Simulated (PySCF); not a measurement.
Al(H)3(HNMe2) (C₂H₁₀AlN), SMILES CNC.[AlH3] (of its parts, which are bonded in the computed structure), neutral, multiplicity 1.

Geometry: PBE0-D3(BJ)/def2-SVP. The structure was generated by enumeration; whether it is a known compound was not checked.

Computed with r2SCAN/def2-TZVP (PySCF).

total energy: -379.34879 hartree
point group: Cs
highest occupied level: -6.42 eV
lowest empty level: -0.16 eV
orbital gap: 6.26 eV
dipole moment: 5.32 D
quadrupole, principal values (traceless, Buckingham form, about the centre of nuclear charge): -2.95, 1.27, 1.68 D·Å
mean static polarisability: 65.5 bohr³ (9.70 Å³)
polarisability, principal values: 59.8, 66.6, 70.0 bohr³
